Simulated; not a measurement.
Consider the hydrogenolysis of the Si–N bond: `CO[Si](N)(O)O` + H₂ → `CO[SiH](O)O` + NH₃.

Program: an electronic-structure code. Geometries: PBE0-D4/def2-TZVP. ΔE: electronic, gas phase. CCSD(T)/CBS is the MP2 limit (def2-TZVPP, def2-QZVPP) plus CCSD(T) − MP2 in def2-TZVPP, frozen cores. This one scheme is used for every species. Functionals use def2-TZVPP. Each species was taken in one conformer, which may not be the lowest.

| level | ΔE (kcal/mol) |
| --- | --- |
| B2PLYP | 11.2 |
| HF/def2-QZVPP | 9.4 |

What does CCSD(T)/CBS give? (Estimate.)

The calculation gave: +12.4 kcal/mol. The listed levels differ from it by -1.2, -3.0 kcal/mol.

Largest T1 diagnostic among the species: 0.011.

In def2-TZVPP, CCSD(T) changes the Hartree–Fock value by +2.6 kcal/mol (the triples alone add +0.6 kcal/mol) and MP2 changes it by +3.7 kcal/mol. The D4 term adds +2.6 kcal/mol with B3LYP and +1.4 kcal/mol with PBE0; it sums over pairs of atoms, weighted by their polarisabilities, and B3LYP, whose exchange is more repulsive, gets the larger term.

B3LYP here is the variant with VWN-RPA as its local correlation; programs differ in this.

CCSD(T)/CBS has its own doubt, a few kJ/mol and more with outer-core shells, so smaller differences from it don't rank the levels.

Wall times of runs on species here: PBE0-D4/def2-TZVP relaxation (4 runs), 0.15 to 44 s each. They ran on 2 to 4 threads of AMD EPYC 7R13 (where recorded), plus one NVIDIA H100 GPU for one of the runs. Some shared hosts and GPUs; development build.
